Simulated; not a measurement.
The numbers below are computed, except where a source is named.
All-electron atom: Mg IV in [He] 2s2 2p5. Code: a radial shooting solver on a logarithmic mesh with Libxc functionals. Model: Dirac Kohn-Sham, XLYP, spin-unpolarised, spherical densities, finite nucleus; open shells fill j = l - 1/2 first; Fermi nuclear charge, rms radius 3.057 fm.

Normalised radial functions P(r) = r R(r) (large component), r in bohr:

r	1s1/2	2s1/2	2p1/2
0.005263	0.4015	0.1055	0.0017
0.00669	0.5013	0.1316	0.0026
0.008437	0.6185	0.1624	0.0041
0.01064	0.7589	0.1991	0.0064
0.01353	0.9310	0.2440	0.0100
0.01706	1.1244	0.2941	0.0155
0.02151	1.3432	0.3503	0.0238
0.02735	1.5909	0.4128	0.0370
0.03449	1.8408	0.4738	0.0561
0.04349	2.0836	0.5290	0.0844
0.05529	2.3009	0.5700	0.1271
0.06973	2.4448	0.5806	0.1858
0.08794	2.4877	0.5461	0.2664
0.1118	2.3923	0.4442	0.3772
0.141	2.1501	0.2668	0.5127
0.1778	1.7756	0.0075	0.6726
0.226	1.3035	-0.3318	0.8519
0.285	0.8459	-0.6879	1.0172
0.3595	0.4662	-1.0080	1.1442
0.457	0.2031	-1.2221	1.1987
0.5763	0.0702	-1.2579	1.1513
0.7268	0.0177	-1.1165	1.0031
0.9239	0.0028	-0.8368	0.7713
1.165	0.0003	-0.5290	0.5205
1.469	0.0000	-0.2719	0.2977
1.868	0.0000	-0.1054	0.1353
2.356	0.0000	-0.0306	0.0481
2.971	0.0000	-0.0058	0.0120
3.777	0.0000	-0.0006	0.0018
4.763	0.0000	0.0000	0.0002
6.007	0.0000	0.0000	0.0000

1s1/2: eigenvalue -1318.9 eV, 0 radial nodes, <r> = 0.131 bohr, 90 % of the charge inside 0.233 bohr. 2s1/2: eigenvalue -128.97 eV, 1 radial node at r = 0.179 bohr, <r> = 0.672 bohr, 90 % of the charge inside 1.06 bohr. 2p1/2: eigenvalue -96.537 eV, 0 radial nodes, <r> = 0.641 bohr, 90 % of the charge inside 1.08 bohr.

Timing: the run behind this took 0.09 s (wall time) on one thread (processor not recorded).
